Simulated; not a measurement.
Values are calculated unless marked as measured or tabulated.
The ytterbium ion Yb7+, 63 electrons, occupied as [Kr] 4d10 4f12 5s2 5p3. Code: a radial shooting solver on a logarithmic mesh with Libxc functionals. Model: Dirac Kohn-Sham, PBE, spin-unpolarised, spherical densities, finite nucleus; open shells fill j = l - 1/2 first; Fermi nuclear charge, rms radius 5.3108 fm.

Normalised radial functions P(r) = r R(r) (large component), r in bohr:

r	4d5/2	5p3/2	5d5/2
0.002218	0.0001	0.0042	0.0000
0.002541	0.0001	0.0054	0.0000
0.002935	0.0002	0.0070	0.0001
0.003362	0.0003	0.0089	0.0001
0.003883	0.0004	0.0116	0.0002
0.004449	0.0007	0.0148	0.0002
0.005138	0.0010	0.0190	0.0004
0.005934	0.0015	0.0244	0.0005
0.006798	0.0022	0.0308	0.0008
0.007851	0.0032	0.0392	0.0012
0.008995	0.0047	0.0489	0.0017
0.01039	0.0070	0.0615	0.0025
0.0119	0.0101	0.0756	0.0037
0.01374	0.0148	0.0934	0.0054
0.01587	0.0216	0.1140	0.0078
0.01819	0.0306	0.1360	0.0111
0.021	0.0440	0.1615	0.0160
0.02406	0.0615	0.1868	0.0223
0.02779	0.0866	0.2133	0.0314
0.03184	0.1184	0.2357	0.0429
0.03677	0.1626	0.2537	0.0589
0.04246	0.2196	0.2613	0.0795
0.04865	0.2867	0.2548	0.1037
0.05618	0.3722	0.2285	0.1345
0.06437	0.4654	0.1817	0.1679
0.07434	0.5730	0.1073	0.2062
0.08517	0.6755	0.0153	0.2423
0.09836	0.7724	-0.0979	0.2756
0.1136	0.8395	-0.2135	0.2972
0.1301	0.8558	-0.3067	0.2995
0.1503	0.8014	-0.3654	0.2746
0.1722	0.6658	-0.3630	0.2196
0.1989	0.4250	-0.2849	0.1255
0.2278	0.1124	-0.1403	0.0069
0.2631	-0.2819	0.0674	-0.1379
0.3039	-0.6952	0.2897	-0.2813
0.3482	-1.0496	0.4628	-0.3908
0.4021	-1.3309	0.5533	-0.4529
0.4606	-1.4696	0.5168	-0.4416
0.532	-1.4686	0.3411	-0.3468
0.6095	-1.3436	0.0697	-0.1848
0.7039	-1.1196	-0.2764	0.0439
0.8129	-0.8530	-0.6150	0.3010
0.9314	-0.6064	-0.8686	0.5370
1.076	-0.3842	-1.0215	0.7448
1.232	-0.2263	-1.0394	0.8732
1.423	-0.1149	-0.9360	0.9179
1.63	-0.0534	-0.7586	0.8716
1.883	-0.0204	-0.5392	0.7459
2.175	-0.0066	-0.3365	0.5730
2.491	-0.0019	-0.1886	0.3996
2.877	-0.0004	-0.0869	0.2386
3.297	-0.0001	-0.0352	0.1271
3.807	0.0000	-0.0110	0.0552
4.362	0.0000	-0.0030	0.0209
5.037	0.0000	-0.0006	0.0060

4d5/2: eigenvalue -284.91 eV, 1 radial node at r = 0.238 bohr, <r> = 0.561 bohr, 90 % of the charge inside 0.842 bohr. 5p3/2: eigenvalue -119.99 eV, 3 radial nodes at r = 0.0869, 0.252, 0.628 bohr, <r> = 1.29 bohr, 90 % of the charge inside 1.84 bohr. 5d5/2 (empty): eigenvalue -81.236 eV, 2 radial nodes at r = 0.229, 0.686 bohr, <r> = 1.58 bohr, 90 % of the charge inside 2.29 bohr.

Timing: the calculation behind this took 0.21 s of wall time on one thread (processor not recorded).
